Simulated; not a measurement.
Reactions of `C[O][Ti]([F])([F])[SeH]`.

Gas-phase electronic energies from the program, PBE0-D4/def2-TZVP geometries. CCSD(T)/CBS is the MP2 limit (def2-TZVPP, def2-QZVPP) plus CCSD(T) − MP2 in def2-TZVPP, frozen cores. This one scheme is used for every species. DFT in def2-TZVPP. Triplets are unrestricted, without spin–orbit coupling. Elements past krypton have def2 core potentials. For Se, Sn, Ti outer-core shells are correlated without core-valence functions, which leaves a few kJ/mol of doubt a bond. Scalar relativity is left out up to krypton. One conformer a species, not always the lowest.

```csv
reaction,ωB97M-V (eV),MP2/CBS(def2) (eV),PBE-D4 (eV),CCSD(T)/CBS(def2) (eV)
`C[O][Ti]([F])([F])[SeH]` + H–F → `[F][Ti]([F])([F])[SeH]` + CH₃OH,-0.21,0.04,-0.20,-0.04
`C[O][Ti]([F])([F])[SeH]` + HCl → `C[O][Ti]([F])([Cl])[SeH]` + H–F,0.20,-0.09,0.16,0.05
`C[O][Ti]([F])([F])[SeH]` + `[OH][SnH2][SeH]` → `C[O][SnH2][SeH]` + `[OH][Ti]([F])([F])[SeH]`,0.20,0.26,0.23,0.23
`C[O][Ti]([F])([F])[SeH]` → `C[Se][Ti]([OH])([F])[F]`,-0.31,-0.38,-0.31,-0.32
`C[O][Ti]([F])([F])[SeH]` + `F[SiH]` → `[F][Ti]([F])([F])[SeH]` + `CO[SiH]`,-0.02,0.14,-0.08,0.10
`C[O][Ti]([F])([F])[SeH]` + H₂O → `C[O][Ti]([OH])([F])[F]` + H₂Se,-0.27,-0.05,-0.16,-0.15
`C[O][Ti]([F])([F])[SeH]` + `FC(F)Cl` → `[F][Ti]([F])([Cl])[SeH]` + `COC(F)F`,-0.45,-0.43,-0.39,-0.43
`C[O][Ti]([F])([F])[SeH]` + H₂O → `[OH][Ti]([F])([F])[SeH]` + CH₃OH,0.18,0.31,0.22,0.27
`C[O][Ti]([F])([F])[SeH]` + `BN[SiH2]Cl` → `BN(C)[SiH2]Cl` + `[OH][Ti]([F])([F])[SeH]`,-0.05,-0.05,-0.03,-0.03
`C[O][Ti]([F])([F])[SeH]` → `[CH2]` (triplet) + `[OH][Ti]([F])([F])[SeH]`,4.15,4.26,4.24,4.15
```

Largest T1 diagnostic: 0.024, for `[F][Ti]([F])([Cl])[SeH]`.

Wall times of runs on species here (2 to 12 atoms): PBE0-D4/def2-TZVPP single point (21 runs), 0.15 to 8 s each on 2 to 4 threads, plus one NVIDIA H100 GPU for 4 of the runs; PBE0-D4/def2-TZVP vibrational analysis (16 runs), 0.8 s to 7.6 min each on 2 to 4 threads, plus one NVIDIA H100 GPU for one of the runs. They ran on various AMD EPYC, Arm Neoverse and Intel Xeon processors (where recorded). Some hosts and some GPUs were shared, and the program was a development build.
